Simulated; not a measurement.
`C[O][Ti]([OH])([F])[F]` + `CC[SiH2]S` → `CC[SiH2]SC` + `[OH][Ti]([OH])([F])[F]`  (substitution at a C–O bond)

Computed with an electronic-structure code on PBE0-D4/def2-TZVP structures; ΔE is electronic, products minus reactants. CCSD(T)/CBS adds triple-zeta CCSD(T) − MP2 to the extrapolated MP2 energy (def2 sets, frozen cores). DFT in def2-TZVPP. B3LYP here is the variant with VWN-RPA as its local correlation; programs differ in this. For Ti outer-core shells are correlated without core-valence functions, which leaves a few kJ/mol of doubt a bond. Scalar relativity is left out up to krypton. One conformer a species, not always the lowest.

```csv
species,B3LYP-D4 energy (Eh)
`C[O][Ti]([OH])([F])[F]`,-1240.58661
`CC[SiH2]S`,-768.85947
`CC[SiH2]SC`,-808.18927
`[OH][Ti]([OH])([F])[F]`,-1201.26491
```

Work out ΔE.

ΔE = (-808.18927) + (-1201.26491) − (-1240.58661) − (-768.85947) = -0.00810 Eh = -0.22 eV. CCSD(T)/CBS gives -0.27 eV.

Largest T1 diagnostic among the species: 0.023, so the coupled-cluster value is less sure than usual.

The D4 term adds −0.07 eV with B3LYP and −0.04 eV with PBE0; it sums over pairs of atoms, weighted by their polarisabilities, and B3LYP, whose exchange is more repulsive, gets the larger term. In def2-TZVPP, CCSD(T) changes the Hartree–Fock value by −0.10 eV (the triples alone add −0.00 eV) and MP2 changes it by −0.17 eV.

Wall times of runs on species here: PBE0-D4/def2-TZVP vibrational analysis (2 runs), 31 s to 2.6 min each. They ran on 2 to 4 threads of AMD EPYC 7R13 or Intel Xeon Platinum 8259CL, plus one NVIDIA H100 GPU for one of the runs. Shared hosts and GPUs; development build.
